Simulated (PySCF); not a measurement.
**Ra (radium, neutral) across methods**

[Rn] 6d2, high-spin 3F determinant (an excited configuration). All numbers are calculated (PySCF 2.14, scalar relativity by spin-free X2C-1e, in ANO-RCC-VTZP (9s8p5d3f2g, 97 functions)).

```
method   E (hartree)  mean ε 6p α (eV)  mean ε 6p β (eV)  mean ε 6d α (eV)  Σ⟨r²⟩ (bohr²)   ⟨S²⟩
   PBE     -24980.50           -15.688           -15.299            -1.306          104.4  2.001
r2SCAN     -24980.22           -16.134           -15.765            -1.349          104.2  2.004
  PBE0     -24980.07           -17.263           -16.779            -1.799          104.2  2.002
   LDA     -24965.87           -15.884           -15.534            -1.304          104.4  2.001
   UHF  -24973.39313           -20.948           -20.180            -2.821          105.4  2.008
```

Spin-orbit coupling, absent here, splits the open shell strongly.
